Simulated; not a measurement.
Cu4+, 25 electrons, occupied as [Ar] 3d7. All-electron calculation, non-relativistic Kohn-Sham, r2SCAN, spin-polarised, spherical densities, point nucleus; open shells are filled with parallel spins first; meta-GGA in the generalised Kohn-Sham scheme. Program: a radial shooting solver on a logarithmic mesh with Libxc functionals.

Local quantities along the radius. ELF = 1/(1 + alpha^2) is the electron localisation function; alpha = (tau - tau_W)/tau_unif compares the Pauli kinetic energy density with that of the uniform gas (summed over spins); r v_xc is r times the local exchange-correlation potential of spin up (hartree bohr, multiplicative part alone).

r (bohr),ELF,alpha,r v_xc
0.002254,1.000,0.01591,-0.09584
0.002562,1.000,0.01630,-0.1042
0.002911,1.000,0.01675,-0.1136
0.003309,1.000,0.01728,-0.1241
0.003791,1.000,0.01794,-0.1367
0.004309,1.000,0.01868,-0.1499
0.004897,1.000,0.01956,-0.1646
0.005566,1.000,0.02061,-0.1809
0.006377,1.000,0.02196,-0.2000
0.007247,0.999,0.02352,-0.2200
0.008237,0.999,0.02542,-0.2417
0.009362,0.999,0.02778,-0.2655
0.01073,0.999,0.03093,-0.2929
0.01219,0.999,0.03472,-0.3207
0.01385,0.998,0.03961,-0.3503
0.01575,0.998,0.04600,-0.3817
0.01804,0.997,0.05515,-0.4167
0.0205,0.996,0.06699,-0.4510
0.0233,0.993,0.08349,-0.4863
0.02649,0.989,0.1071,-0.5226
0.03035,0.980,0.1441,-0.5624
0.03449,0.963,0.1971,-0.6011
0.0392,0.928,0.2778,-0.6397
0.04455,0.861,0.4019,-0.6685
0.05104,0.733,0.6036,-0.6575
0.05801,0.566,0.8752,-0.5882
0.06593,0.408,1.206,-0.5412
0.07494,0.309,1.495,-0.5779
0.08585,0.285,1.585,-0.6683
0.09758,0.334,1.411,-0.6858
0.1109,0.449,1.108,-0.7793
0.126,0.594,0.8274,-0.9021
0.1444,0.720,0.6234,-0.9791
0.1641,0.789,0.5175,-1.015
0.1865,0.811,0.4822,-1.044
0.212,0.786,0.5216,-1.071
0.2429,0.679,0.6882,-1.030
0.2761,0.477,1.048,-0.8791
0.3138,0.275,1.622,-0.8407
0.3566,0.199,2.006,-0.9291
0.4086,0.262,1.680,-0.9138
0.4643,0.445,1.117,-1.169
0.5278,0.638,0.7537,-1.296
0.5998,0.745,0.5846,-1.363
0.6872,0.784,0.5244,-1.355
0.781,0.776,0.5373,-1.348
0.8877,0.729,0.6096,-1.306
1.009,0.636,0.7558,-1.202
1.156,0.482,1.036,-1.008
1.314,0.308,1.498,-0.7552
1.493,0.159,2.300,-0.6420
1.697,0.068,3.706,-0.4759
1.944,0.023,6.458,-0.4015
2.21,0.007,11.51,-0.3167
2.511,0.002,22.08,-0.2318
2.854,0.000,46.81,-0.1552
3.27,0.000,119.7,-0.08968
3.717,0.000,339.3,-0.04643

On this mesh the ELF has minima near r = 0.086, 0.36 bohr, which separate the shells, and maxima near 0.19 (0.81), 0.69 (0.78).

Self-consistent cycle (total energy in hartree, residual of the potential): 1: -1628.734662, 9e+00; 2: -1633.757691, 5e+00; 3: -1635.858118, 6e-01; 4: -1635.866043, 5e-01; 5: -1635.902748, 3e-02; 6: -1635.902844, 7e-03; 7: -1635.902849, 5e-04; 8: -1635.902849, 7e-05; 9: -1635.902849, 2e-05; 10: -1635.902849, 2e-06.

Timing: the run behind this took 0.17 s of wall time on one thread (processor not recorded).
